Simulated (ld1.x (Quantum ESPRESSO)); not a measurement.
**Logarithmic derivatives: Co, PAW**

ld1.x (Quantum ESPRESSO) 7.5 input, shortened:

```
&input
   title='Co', zed=27., rel=1, dft='PBE', iswitch=3,
   config='[Ar] 3d6 4s0 4p0'
 /
 &inputp
   pseudotype=3, lpaw=.true., tm=.true., lloc=-2, rcloc=1.15,
   nlcc=.true., new_core_ps=.true.,
   which_augfun='PSQ', rmatch_augfun=0.85
 /
6
4S  1  0   0.00   0.00  2.00  2.20  0.0
4S  1  0   0.00  -1.75  2.00  2.20  0.0
4P  2  1   0.00   0.00  1.55  2.20  0.0
4P  2  1   0.00  -1.30  1.55  2.20  0.0
3D  3  2   6.00   0.00  1.05  1.20  0.0
3D  3  2   0.00  -2.55  1.05  1.20  0.0
 &test
   configts(1)='3d6 4s0 4p0'
 /
```

The phase is arctan(r·u′/u) with u = r·R(r), unwrapped; energies in Ry, scanned from -5 to 5 Ry. A pole is an energy at which the radial function vanishes at the test radius. The pseudo phase is shifted by a multiple of π to meet the all-electron one at the reference energy, and phase errors are pseudo minus all-electron; the curves can meet again beyond the range given. Levels narrower than the energy grid can be missing from the lists of poles.

**Question.** For each channel, where are the poles, and over which energies does the pseudopotential scatter like the atom?

**Answer.**

```json
{"channel": "s", "radius (bohr)": "2.39", "reference energy (Ry)": "-2.38", "poles, all-electron": "-0.49", "poles, pseudo": "-0.49", "unbroken range about the reference energy with phases within 0.05 rad": "the whole range", "phase error 1 Ry above the reference energy (rad)": "-0.000"}
{"channel": "p", "radius (bohr)": "2.39", "reference energy (Ry)": "-1.82", "poles, all-electron": "0.64", "poles, pseudo": "0.60, 3.47", "unbroken range about the reference energy with phases within 0.05 rad": "below 2.1", "phase error 1 Ry above the reference energy (rad)": "-0.000"}
{"channel": "d", "radius (bohr)": "2.39", "reference energy (Ry)": "-3.32", "poles, all-electron": "-3.22, 2.52", "poles, pseudo": "-3.22, 2.53", "unbroken range about the reference energy with phases within 0.05 rad": "the whole range", "phase error 1 Ry above the reference energy (rad)": "-0.000"}
```

Phases in the p channel:

```tsv
E (Ry)	all-electron	pseudo
-5.00	1.305	1.303
-4.74	1.289	1.288
-4.48	1.271	1.270
-4.22	1.249	1.248
-3.96	1.223	1.222
-3.70	1.190	1.189
-3.44	1.146	1.146
-3.18	1.088	1.088
-2.92	1.006	1.006
-2.66	0.882	0.882
-2.40	0.681	0.681
-2.14	0.341	0.341
-1.88	-0.168	-0.168
-1.62	-0.665	-0.665
-1.36	-0.990	-0.990
-1.10	-1.182	-1.182
-0.84	-1.302	-1.302
-0.58	-1.383	-1.383
-0.32	-1.442	-1.442
-0.06	-1.486	-1.487
0.20	-1.522	-1.524
0.46	-1.553	-1.555
0.72	-1.579	-1.583
0.98	-1.603	-1.609
1.24	-1.625	-1.634
1.50	-1.646	-1.661
1.76	-1.667	-1.692
2.02	-1.688	-1.733
2.28	-1.711	-1.799
2.54	-1.736	-1.960
2.80	-1.764	-3.094
3.06	-1.796	-4.483
3.32	-1.836	-4.665
3.58	-1.887	-4.738
3.84	-1.954	-4.783
4.10	-2.050	-4.819
4.36	-2.197	-4.853
4.62	-2.439	-4.886
4.88	-2.842	-4.923
```

The run behind this needed 1.1 s of wall time on one thread (processor not recorded).
